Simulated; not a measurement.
```yaml
crystal:
  periodic: [false, false, false]
  atoms:
    - {symbol: Fe, position_ang: [1.122977, 0.475505, 0.882904]}
    - {symbol: C, position_ang: [-0.309636, 0.802477, 2.433413]}
    - {symbol: C, position_ang: [0.920440, 1.509153, 2.745646]}
    - {symbol: C, position_ang: [1.938486, 0.538845, 2.942018]}
    - {symbol: C, position_ang: [1.363935, -0.757532, 2.722630]}
    - {symbol: C, position_ang: [-0.032168, -0.596334, 2.477789]}
    - {symbol: H, position_ang: [-1.287474, 1.268384, 2.261076]}
    - {symbol: H, position_ang: [1.029242, 2.596809, 2.832026]}
    - {symbol: H, position_ang: [3.000225, 0.742434, 3.123790]}
    - {symbol: H, position_ang: [1.910407, -1.708012, 2.737750]}
    - {symbol: H, position_ang: [-0.744908, -1.405353, 2.276778]}
    - {symbol: Cl, position_ang: [3.033852, -0.078916, -0.123633]}
    - {symbol: C, position_ang: [0.725010, 1.787655, -0.189123]}
    - {symbol: O, position_ang: [0.461801, 2.683260, -0.886345]}
    - {symbol: P, position_ang: [-0.071931, -0.894820, -0.722526]}
    - {symbol: C, position_ang: [-1.816473, -0.786850, -0.875640]}
    - {symbol: C, position_ang: [-2.488971, -0.701749, -2.098657]}
    - {symbol: C, position_ang: [-1.838564, -0.649995, -3.344842]}
    - {symbol: C, position_ang: [-0.435218, -0.671802, -3.472807]}
    - {symbol: C, position_ang: [0.442977, -0.747467, -2.391874]}
    - {symbol: H, position_ang: [-2.408077, -0.818269, 0.054726]}
    - {symbol: H, position_ang: [-3.591637, -0.666707, -2.087744]}
    - {symbol: H, position_ang: [-2.450708, -0.577570, -4.256661]}
    - {symbol: H, position_ang: [-0.006519, -0.612734, -4.487612]}
    - {symbol: H, position_ang: [1.532900, -0.730408, -2.553069]}
basis:
  gaussian: {orbitals: def2-TZVP, initial_orbitals: start.molden}
magnetization: {spin_polarized: true, initial_magnetization: 2}
hamiltonian: {xc: pbe0, dispersion: d4}
scf: {omitted_lower_state_checks: [starts]}
output: {orbitals: {seedname: orbitals}}
```

The file start.molden holds the orbitals of an earlier run on this structure, at another level or in another basis.

```sh
$ dft run in.yaml --threads 6 --pin off --events-out ev --progress --plain --max-ram 7833MiB
```

(1) Does this run fit into the memory that it is given?

Results:

(1) No. It has 551 basis functions, and the program plans for 11 GiB where 8 GiB are given.

The PBE0-D4/def2-TZVP single point behind this (25 atoms in its input) lasted 21 s of wall time on 6 threads of Intel Xeon at 2.5 GHz. The host was shared, and the program was a development build.
